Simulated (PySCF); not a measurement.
Input for PySCF:
```python
from pyscf import gto, scf, dft, solvent

mol = gto.Mole()
mol.atom = '''
    S    -0.000000   -0.000000   -0.078263
    H     0.000000    0.000000    1.252213
'''
mol.basis = 'def2-tzvp'
mol.charge = 0
mol.spin = 1
mol.verbose = 4
mol.build()

mf = dft.UKS(mol)
mf.xc = 'pbe'
mf = mf.PCM()
mf.with_solvent.method = 'IEF-PCM'
mf.with_solvent.eps = 7.4257
mf.with_solvent.lebedev_order = 11
mf.kernel()
```

Problem. Give the nuclear repulsion energy at the level PBE/def2-TZVP, IEF-PCM(tetrahydrofuran) (PySCF).

Solution. 6.3638 Eh

Problem. Predict the number of basis functions from PBE/def2-TZVP, IEF-PCM(tetrahydrofuran).

Solution. 43

Problem. Predict the <S^2> from PBE/def2-TZVP, IEF-PCM(tetrahydrofuran).

Solution. 0.754

Problem. Estimate the dipole moment that PBE/def2-TZVP, IEF-PCM(tetrahydrofuran) returns for this input.

Solution. 1.10 D

These values belong to the state on which the SCF converged, which isn't shown to be the lowest.
